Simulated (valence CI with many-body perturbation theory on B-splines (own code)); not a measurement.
# Sensitivity of CI+MBPT for Cf LX

Calculated by configuration interaction combined with many-body perturbation theory (CI+MBPT): three valence electrons over a frozen Dirac-Fock core [Kr], a basis of 6 s, 6 p, 5 d, 5 f, 1 g functions for each j, with the one-electron correlation potential Σ1 (screened to all orders), the two-electron term Σ2, the three-electron term Σ3, Breit, model QED; selected single and double excitations, second order for the rest, scaled by the run's own slope (own B-spline code, finite nucleus).

The last digits are not significant, and no measured levels were compared; by estimate large intervals hold to a few tenths of a per cent, small ones and those within an open d or f shell to about a per cent. The list stops below the first excitations out of the core. Only levels of the ground parity were solved; by the run's estimate the other parity begins above the list, which can be wrong where configurations are misplaced.

The reference run has the lowest level (4d3/2^3) J=3/2 and an ionisation energy of 3829.63 eV. Its largest variational space holds 2373 state functions.

Levels are named by their leading jj configuration (3d3/2^4 stands for four electrons in 3d with j = 3/2), which in mixed levels can hold well under half, so a name can repeat and another be missing. Letters in brackets count levels of one name in rising energy.

Changed runs:
A. Davidson tolerance 2e-05 → 0.001
B. natural orbitals for correlation on → off
C. factor on the speed of light 1 → 100; QED terms on → off; scale of Σ2 1 → 1.2
D. box radius (bohr) 2.4888 → 0.57 (bad on purpose)

Excitation energies of the reference run in cm⁻¹, and shifts in cm⁻¹:

```tsv
Level	Reference	A	B
(4d3/2^2 4d5/2) J=5/2 [a]	616422	0	-448
(4d3/2^2 4d5/2) J=3/2	641678	0	-264
(4d3/2^2 4d5/2) J=9/2	665592	0	-263
(4d3/2^2 4d5/2) J=7/2	667839	0	-219
(4d3/2^2 4d5/2) J=1/2	668388	0	-80
(4d3/2^2 4d5/2) J=5/2 [b]	781705	0	+520
(4d3/2 4d5/2^2) J=7/2 [a]	1273670	0	-546
(4d3/2 4d5/2^2) J=9/2	1299610	0	-470
(4d3/2 4d5/2^2) J=3/2 [a]	1318890	0	-201
(4d3/2 4d5/2^2) J=1/2	1333690	0	-77
(4d3/2 4d5/2^2) J=5/2 [a]	1334360	0	-199
(4d3/2 4d5/2^2) J=11/2	1343890	0	-286
Ionisation energy (eV)	3829.63	0	-0.14
```

No effect on these energies: A.

Run C ends with another lowest level, (4d3/2^2 4d5/2) J=3/2, and an ionisation energy of 3762.40 eV.

Run D: It gave no result. The program said: "need at least one array to concatenate".

Timing: 5 timed runs behind this (1 unconverged or failed) lasted 17 to 30 s of wall time each (median 29 s), on one thread of Arm Neoverse V2. The hosts were shared with other jobs, which can slow a run.
